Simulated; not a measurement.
`F[SiH2]O[SiH2]F` and `O[SiH2]F` differ in one atom or group.

PBE0-D4/def2-TZVP geometries, multiplicity 1. Each molecule was computed in one conformer, which needn't be the lowest.

```
                                          property  `F[SiH2]O[SiH2]F`
               HOMO energy (B3LYP/def2-TZVPP) / eV              -9.20
             LUMO energy (ωB97M-V/def2-TZVPP) / eV               2.06
size of the dipole moment (ωB97M-V/def2-TZVPP) / D               1.39
           HOMO–LUMO gap (ωB97M-V/def2-TZVPP) / eV              13.75
    size of the dipole moment (PBE/def2-TZVPP) / D               1.32
                 HOMO energy (PBE/def2-TZVPP) / eV              -7.93
```

(1) Give the same properties after the change, and the shifts. (Estimate.)

Results:

(1) The calculation gave: 
| property | `O[SiH2]F` | shift |
| --- | --- | --- |
| HOMO energy (B3LYP/def2-TZVPP) / eV | -9.13 | 0.07 |
| LUMO energy (ωB97M-V/def2-TZVPP) / eV | 1.91 | -0.15 |
| size of the dipole moment (ωB97M-V/def2-TZVPP) / D | 1.60 | 0.21 |
| HOMO–LUMO gap (ωB97M-V/def2-TZVPP) / eV | 13.54 | -0.21 |
| size of the dipole moment (PBE/def2-TZVPP) / D | 1.55 | 0.23 |
| HOMO energy (PBE/def2-TZVPP) / eV | -7.81 | 0.12 |

The zero-point energy changes by -30.7 kJ/mol with -9 modes. Dipoles are sizes alone; their direction can turn.

B3LYP here is the variant with VWN-RPA as its local correlation; programs differ in this.

Wall times of runs on species here (6 to 9 atoms): PBE0-D4/def2-TZVPP single point (2 runs), 1.4 to 3.9 s each; B97M-V/def2-TZVPP single point (2 runs), 4.7 to 12 s each; wB97M-V/def2-TZVPP single point (2 runs), 6 to 16 s each; PBE0-D4/def2-TZVP relaxation (2 runs), 12 to 38 s each; PBE0-D4/def2-TZVP vibrational analysis (2 runs), 38 s to 2.6 min each. They ran on 2 to 4 threads (processor not recorded). The program was a development build.
